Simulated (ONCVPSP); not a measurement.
Cutoff test, caesium (Cs), ONCV

Cs (Z = 55), optimised norm-conserving Vanderbilt (ONCV), made with ONCVPSP 4.0.1 (PBE, fully relativistic). Core [Kr] 4d10, reference 5s2 5p6 6s1. Waves: 5s+6s: rc 2.70 bohr, ncon 5, nbas 9, qcut 3.8 1/bohr, 3 projectors, debl 3.6 Ha; 5p: rc 3.10 bohr, ncon 4, nbas 9, qcut 3.7 1/bohr, 2 projectors, debl 1 Ha; d scattering state at 0.26 Ha: rc 2.70 bohr, ncon 4, nbas 8, qcut 3.2 1/bohr, 1 projector. Local part: polynomial inside 2.35 bohr (lpopt 5, dvloc0 -1 Ha). Core correction: none.

Open shells are filled in proportion to 2j + 1.

In the d channel the program set the typed energies aside and used 0.050 Ha (j = l + 1/2; the other j can differ).

For each optimised wave give the share of its norm inside rc, the residual kinetic energy above qcut (Ha) and the cutoffs (Ha) for errors of 10, 1, 0.1 and 0.01 mHa per electron.

```tsv
wave	norm inside rc	residual KE	10 mHa	1 mHa	0.1 mHa	0.01 mHa
5s	0.934	2.6e-04	4.3	6.3	15.8	30.3
6s	0.041	7.4e-05	1.4	5.0	7.1	15.5
s projector 3	0.117	2.2e-02	7.8	26.1	48.2	54.1
5p j=3/2	0.895	6.8e-07	2.8	3.8	4.7	5.4
p projector 2 j=3/2	0.135	1.4e-05	2.6	3.6	4.4	7.9
5p j=1/2	0.919	3.5e-07	3.2	4.2	5.1	5.9
p projector 2 j=1/2	0.144	8.5e-06	2.9	3.9	5.0	6.1
d projector 1 j=5/2	0.371	1.2e-04	2.9	4.1	5.4	9.3
d projector 1 j=3/2	0.382	1.6e-04	3.0	4.2	5.5	11.5
```

The occupied waves need 6.3 Ha and 16 Ha for 1 and 0.1 mHa. The cutoffs count occupied waves only; projector 3 of the s channel, the hardest unoccupied one, needs 26 Ha at the loose tolerance.

The ONCVPSP run behind this took 11 s on one thread (processor not recorded).
